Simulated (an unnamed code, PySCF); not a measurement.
C3H6Se, SMILES C=C[Se]C.

Geometry: B3LYP-D3(BJ)/def2-SVP. One conformer was computed; it need not be the lowest.

Vertical ionisation energy (IE) and electron affinity (EA) in eV. Rows of orbital energies are one-electron estimates. Where ΔSCF, EOM or ADC give a negative EA the extra electron is unbound and the value depends on the basis.

| level | IE | EA |
|---|---|---|
| −ε(HOMO), −ε(LUMO), HF/def2-TZVP (PySCF) | 8.33 | -3.25 |
| −ε(HOMO), −ε(LUMO), PBE/def2-TZVP (PySCF) | 4.98 | 1.09 |
| ΔSCF, PBE0/def2-SVPD (unnamed code), final states of multiplicity 2 and 2 | 8.09 | -1.20 |
| ΔSCF, PBE/def2-SVPD (unnamed code), final states of multiplicity 2 and 2 | … | … |

Problem. What belongs in the gaps? (An estimate is asked for; the answer gives what the named calculation found.)

Solution. 
- ΔSCF, PBE/def2-SVPD (unnamed code), final states of multiplicity 2 and 2, IE: 8.01
- ΔSCF, PBE/def2-SVPD (unnamed code), final states of multiplicity 2 and 2, EA: -1.02

Problem. What vertical singlet–triplet gap does ΔSCF give with PBE0/def2-SVPD (unnamed code) and with PBE/def2-SVPD (unnamed code)? (An estimate is asked for; the answer gives what the named calculation found.)

Solution. 3.66 and 3.61 eV (triplet above singlet where positive).
